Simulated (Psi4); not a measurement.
HN$_{2}$, charge +1, singlet, at a GFN2-xTB geometry.

The Psi4 input:
```
memory 2 GB

molecule {
1 1
  N    -0.00000000   -0.00000000   -0.43539476
  N     0.00000000    0.00000000    0.64482984
  H    -0.00000000   -0.00000000   -1.46604558
}

set basis def2-tzvp
set freeze_core true

energy('ccsd(t)')
print_variables()
```

Problem. What does this run give for the coupled-cluster correlation energy (without the perturbative part), MP2 correlation energy, number of basis functions, nuclear repulsion energy?

Solution. 
The coupled-cluster correlation energy (without the perturbative part) is -0.3713 Eh. The MP2 correlation energy is -0.3687 Eh and the number of basis functions is 68. The nuclear repulsion energy comes out as 29.3529 Eh.
